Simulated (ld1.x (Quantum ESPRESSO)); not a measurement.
Scattering properties, TM potential for Cm (Z = 96)

Cm, norm-conserving Troullier–Martins (Kleinman–Bylander form), made with ld1.x (Quantum ESPRESSO) 7.5 (PBE, fully relativistic). Core [Xe] 4f14 5d10 6s2, reference 5f7 6p6 6d1.5 7s1.5 7p0. Waves: 6p (bound): rc 2.20 bohr; 6d (bound): rc 4.05 bohr; 5f (bound): rc 1.40 bohr; 7s (bound): rc 3.15 bohr. Local part: the s channel. Core correction: none.

Open shells are filled in proportion to 2j + 1 (rel_dist='average').

The phase is arctan(r·u′/u) with u = r·R(r), unwrapped; energies in Ry, scanned from -4 to 5 Ry. A pole is an energy at which the radial function vanishes at the test radius. The pseudo phase is shifted by a multiple of π to meet the all-electron one at the reference energy, and phase errors are pseudo minus all-electron; the curves can meet again beyond the range given. Levels narrower than the energy grid can be missing from the lists of poles.

For each channel, where are the poles, and over which energies does the pseudopotential scatter like the atom?

```json
{"channel": "s", "radius (bohr)": "4.39", "reference energy (Ry)": "-0.32", "poles, all-electron": "0.13, 3.16", "poles, pseudo": "0.12, 2.57", "unbroken range about the reference energy with phases within 0.05 rad": "below 0.9", "phase error 1 Ry above the reference energy (rad)": "-0.017"}
{"channel": "p1/2", "radius (bohr)": "4.39", "reference energy (Ry)": "-2.54", "poles, all-electron": "-2.55, 0.66, 3.86", "poles, pseudo": "-2.55, 1.03", "unbroken range about the reference energy with phases within 0.05 rad": "below -0.5", "phase error 1 Ry above the reference energy (rad)": "+0.001"}
{"channel": "p3/2", "radius (bohr)": "4.39", "reference energy (Ry)": "-1.67", "poles, all-electron": "-1.66, 1.04, 4.49", "poles, pseudo": "-1.66, 1.31", "unbroken range about the reference energy with phases within 0.05 rad": "below -0.3", "phase error 1 Ry above the reference energy (rad)": "+0.008"}
{"channel": "d3/2", "radius (bohr)": "4.39", "reference energy (Ry)": "-0.16", "poles, all-electron": "0.01, 2.23", "poles, pseudo": "0.01, 2.54", "unbroken range about the reference energy with phases within 0.05 rad": "below 0.6", "phase error 1 Ry above the reference energy (rad)": "+0.210"}
{"channel": "d5/2", "radius (bohr)": "4.39", "reference energy (Ry)": "-0.12", "poles, all-electron": "0.09, 2.34", "poles, pseudo": "0.09, 2.63", "unbroken range about the reference energy with phases within 0.05 rad": "below 0.7", "phase error 1 Ry above the reference energy (rad)": "+0.149"}
{"channel": "f5/2", "radius (bohr)": "4.39", "reference energy (Ry)": "-0.52", "poles, all-electron": "-0.50, 1.62, 4.39", "poles, pseudo": "-0.50, 2.02", "unbroken range about the reference energy with phases within 0.05 rad": "below 0.3", "phase error 1 Ry above the reference energy (rad)": "+0.111"}
{"channel": "f7/2", "radius (bohr)": "4.39", "reference energy (Ry)": "-0.41", "poles, all-electron": "-0.41, 1.65, 4.44", "poles, pseudo": "-0.41, 2.04", "unbroken range about the reference energy with phases within 0.05 rad": "below 0.4", "phase error 1 Ry above the reference energy (rad)": "+0.204"}
```

Phases in the p3/2 channel:

```tsv
E (Ry)	all-electron	pseudo
-4.00	1.452	1.452
-3.76	1.448	1.448
-3.52	1.444	1.444
-3.28	1.438	1.438
-3.04	1.433	1.433
-2.80	1.426	1.426
-2.56	1.418	1.418
-2.32	1.408	1.408
-2.08	1.395	1.395
-1.84	1.370	1.370
-1.60	-1.726	-1.725
-1.36	-1.775	-1.774
-1.12	-1.806	-1.804
-0.88	-1.846	-1.842
-0.64	-1.909	-1.900
-0.40	-2.027	-2.003
-0.16	-2.333	-2.239
0.08	-3.391	-2.993
0.32	-4.281	-4.072
0.56	-4.536	-4.438
0.80	-4.646	-4.579
1.04	-4.713	-4.655
1.28	-4.764	-4.706
1.52	-4.814	-4.746
1.76	-4.871	-4.782
2.00	-4.957	-4.821
2.24	-5.131	-4.867
2.48	-5.716	-4.932
2.72	-7.070	-5.048
2.96	-7.514	-5.331
3.20	-7.657	-6.322
3.44	-7.728	-7.282
3.68	-7.772	-7.554
3.92	-7.803	-7.664
4.16	-7.827	-7.724
4.40	-7.847	-7.763
4.64	-7.866	-7.790
4.88	-7.884	-7.812
```

Timing: the calculation behind this needed 4.5 s of wall time on one thread (processor not recorded).
